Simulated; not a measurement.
# Molecular dynamics of C$_{2}$H$_{4}$BN

Input file:

```yaml
crystal:
  periodic: [false, false, false]
  atoms:
    - { symbol: C, position_ang: [-0.391202, 1.962264, -0.931303] }
    - { symbol: C, position_ang: [-0.045724, 0.987091, -0.265968] }
    - { symbol: B, position_ang: [0.399645, -0.208941, 0.58496] }
    - { symbol: "N", position_ang: [0.008642, -1.512821, 0.254113] }
    - { symbol: H, position_ang: [-0.692839, 2.823135, -1.512996] }
    - { symbol: H, position_ang: [1.103438, -0.046039, 1.56663] }
    - { symbol: H, position_ang: [0.28992, -2.327433, 0.799158] }
    - { symbol: H, position_ang: [-0.579779, -1.734257, -0.550394] }
basis:
  gaussian: { orbitals: def2-SVP }
hamiltonian:
  xc: pbe
  dispersion: d4
md:
  timestep: 2.5
  n_steps: 40
  ensemble: nve
  temperature: 1000.0
  initial_velocities: maxwell_boltzmann
  seed: 157389
scf:
  lower_state_search: "off"
```

Run as:

```bash
$ dft run input.yaml --threads 1 --pin off --max-ram 2048MiB --backend cpu --events-out ev --progress --plain --runs-dir out
```

It starts from a relaxed structure.

Output, in part (step lines, the closing report, with atoms numbered from 0):

```
md step     0: t =     0.00 fs  T =  1000.0 K  F+E_penalty+E_count = -4296.01221832 eV  E_kin = 0.775560 eV  conserved = -4295.23665832 eV  (17 SCF iters)
[... lines left out ...]
Total energy: -4295.27433021 eV, -157.8484201937 hartree
Atom 0 at    -0.429769     1.972497    -0.858415 Å, force    -0.921109     2.027836    -0.807497 eV/Å
Atom 1 at     0.080396     0.969269    -0.384405 Å, force    -0.088551    -1.095689     0.427586 eV/Å
Atom 2 at     0.337670    -0.224763     0.550991 Å, force     0.550511     2.116362     1.546842 eV/Å
Atom 3 at    -0.023049    -1.534018     0.290609 Å, force     0.610073     1.873579     4.346050 eV/Å
Atom 4 at    -0.917556     2.917902    -1.207765 Å, force     0.667986    -1.093184     0.250157 eV/Å
Atom 5 at     0.798119     0.168437     1.660327 Å, force    -0.202609    -0.638723    -0.591628 eV/Å
Atom 6 at     0.410718    -2.205834     0.879541 Å, force     0.183468    -1.378698     0.313397 eV/Å
Atom 7 at    -0.108787    -1.610429    -0.629796 Å, force    -0.799768    -1.811482    -5.484907 eV/Å
Dipole moment:    -0.012581    -0.314685    -0.136586 e Å
```

The steps, from the saved trajectory:

| time (fs) | T (K) | potential energy less start (eV) | conserved less start (meV/atom) |
| --- | --- | --- | --- |
| 0.0 | 1000 | 0.000 | 0.00 |
| 2.5 | 833 | 0.278 | 18.51 |
| 5.0 | 597 | 0.544 | 28.92 |
| 7.5 | 554 | 0.530 | 23.00 |
| 10.0 | 344 | 0.854 | 43.20 |
| 12.5 | 476 | 0.726 | 39.88 |
| 15.0 | 389 | 0.838 | 45.55 |
| 17.5 | 388 | 0.721 | 30.74 |
| 20.0 | 581 | 0.412 | 10.92 |
| 22.5 | 499 | 0.550 | 20.13 |
| 25.0 | 543 | 0.427 | 9.13 |
| 27.5 | 447 | 0.566 | 17.13 |
| 30.0 | 510 | 0.521 | 17.65 |
| 32.5 | 682 | 0.328 | 10.12 |
| 35.0 | 585 | 0.550 | 28.56 |
| 37.5 | 475 | 0.596 | 23.58 |
| 40.0 | 352 | 0.711 | 26.07 |
| 42.5 | 326 | 0.759 | 29.55 |
| 45.0 | 400 | 0.582 | 14.50 |
| 47.5 | 340 | 0.672 | 20.02 |
| 50.0 | 390 | 0.602 | 16.13 |
| 52.5 | 484 | 0.447 | 5.81 |
| 55.0 | 580 | 0.398 | 9.00 |
| 57.5 | 721 | 0.250 | 4.28 |
| 60.0 | 719 | 0.294 | 9.49 |
| 62.5 | 569 | 0.457 | 15.40 |
| 65.0 | 519 | 0.476 | 12.87 |
| 67.5 | 527 | 0.575 | 26.01 |
| 70.0 | 550 | 0.553 | 25.46 |
| 72.5 | 571 | 0.510 | 22.20 |
| 75.0 | 496 | 0.619 | 28.56 |
| 77.5 | 498 | 0.521 | 16.45 |
| 80.0 | 524 | 0.511 | 17.78 |
| 82.5 | 615 | 0.435 | 16.99 |
| 85.0 | 628 | 0.377 | 11.04 |
| 87.5 | 449 | 0.606 | 22.31 |
| 90.0 | 457 | 0.553 | 16.53 |
| 92.5 | 531 | 0.529 | 20.64 |
| 95.0 | 532 | 0.587 | 28.09 |
| 97.5 | 577 | 0.488 | 19.98 |
| 100.0 | 400 | 0.738 | 34.03 |

The run went to its last step. The conserved energy wandered by up to 45.5 meV per atom (net 34.0 meV per atom), which is poor conservation. The temperature averaged 0.54 of the 1000 K drawn at the start: a run that starts near a minimum puts about half its kinetic energy into the potential. A step of 2.5 fs is long for free X–H stretches (periods near 10 fs) and can bias their spread and the temperature. A run of 0.1 ps of so small a system gives no equilibrium averages.

The same pairs are bonded in the first frame and the last. Pairs count as bonded within 1.25 times the sum of covalent radii (0.12 Å more for H–H).

Last frame:

```xyz
8
Properties=species:S:1:pos:R:3
C -0.430 1.972 -0.858
C 0.080 0.969 -0.384
B 0.338 -0.225 0.551
N -0.023 -1.534 0.291
H -0.918 2.918 -1.208
H 0.798 0.168 1.660
H 0.411 -2.206 0.879
H -0.109 -1.610 -0.630
```

Time of the run: 57 s on 1 thread of Intel(R) Xeon(R) Platinum 8259CL CPU @ 2.50GHz (Skylake/Cascade Lake), with other jobs on the host, peak memory 0.11 GiB.
